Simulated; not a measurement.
The californium ion Cf65+, 33 electrons, occupied as [Ar] 3d10 4s2 4p3.

All-electron calculation, Dirac Kohn-Sham, BLYP, spin-unpolarised, spherical densities, finite nucleus; open shells fill j = l - 1/2 first; Fermi nuclear charge, rms radius 5.84 fm (estimated from 0.836 A^(1/3) + 0.57 fm). Program: a radial shooting solver on a logarithmic mesh with Libxc functionals.

Energy parts (eV):
part                       energy
total                  -799486.20
kinetic                1040089.23
electron-nucleus      -1956306.51
Hartree                 126958.58
exchange-correlation    -10227.49

Orbitals (lengths in bohr, moments of r in powers of bohr; r(max) is where P^2 peaks; r(90%) holds 90 % of the orbital's charge):
| orbital | occ. | eigenvalue (eV) | r(max) | <1/r> | r(90%) | small-component weight |
|---|---|---|---|---|---|---|
| 1s1/2 | 2 | -139244.7 | 0.007213 | 137.8 | 0.0231 | 1.48e-01 |
| 2s1/2 | 2 | -29940.38 | 0.04394 | 35.43 | 0.0813 | 3.54e-02 |
| 2p1/2 | 2 | -29125.03 | 0.03072 | 35.46 | 0.0699 | 3.56e-02 |
| 2p3/2 | 4 | -23839.97 | 0.04044 | 24.58 | 0.0845 | 2.93e-02 |
| 3s1/2 | 2 | -10542.89 | 0.1235 | 13.02 | 0.194 | 1.27e-02 |
| 3p1/2 | 2 | -10176.92 | 0.1137 | 12.94 | 0.186 | 1.26e-02 |
| 3p3/2 | 4 | -8889.872 | 0.1322 | 10.06 | 0.211 | 1.08e-02 |
| 3d3/2 | 4 | -8332.894 | 0.1008 | 9.929 | 0.187 | 1.07e-02 |
| 3d5/2 | 6 | -8077.345 | 0.1056 | 9.388 | 0.194 | 1.02e-02 |
| 4s1/2 | 2 | -5152.423 | 0.2601 | 6.256 | 0.371 | 5.82e-03 |
| 4p1/2 | 2 | -4988.886 | 0.2537 | 6.183 | 0.367 | 5.74e-03 |
| 4p3/2 | 1 | -4539.757 | 0.2822 | 5.166 | 0.402 | 5.16e-03 |

The highest occupied level is 4p3/2 at -4539.8 eV. For comparison, the ionisation energy in NIST's Atomic Spectra Database is 4570 eV (theoretical). In exact Kohn-Sham theory the highest level is minus the ionisation energy, but local and semilocal functionals leave it too shallow, through self-interaction and a potential that decays too fast; potentials with the right tail come closer. Summed over all electrons, <r^2> = 0.7653 bohr^2, which gives a Langevin (diamagnetic) susceptibility term of -0.606 x 10^-6 cm^3/mol.

Beside tabulated values, note that spin-unpolarised runs miss the spin-polarisation part of the exchange energy of open shells.

The run behind this took 0.08 s of wall time on one thread (processor not recorded).
